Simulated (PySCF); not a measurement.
C2H4Si2 (charge 0, multiplicity 1)

Computed with PySCF 2.14.0 with B3LYP-D3(BJ)/def2-TZVP. In this run the bonds changed from the drawn structure C1=[SiH][SiH]=C1.

```
Property                               Result
-------------  ------------------------------
HOMO                                 -5.94 eV
dipole moment                          2.37 D
LUMO                                 -2.14 eV
HOMO–LUMO gap                         3.81 eV
total energy                     -657.5879 Ha
cost           around 40 core-seconds (rough)
```

```xyz
8

C     -0.9866    -0.7544     0.2883
Si    -0.6787     1.0161     0.3256
Si     1.5405     0.5827     0.8482
C      0.3398    -0.7560    -0.0131
H     -1.7356    -1.5101     0.1043
H     -1.5042     1.7595    -0.6781
H      2.0718     1.2022    -0.4408
H      0.7968    -1.4796    -0.6888
```
Charge 0, spin multiplicity 1.
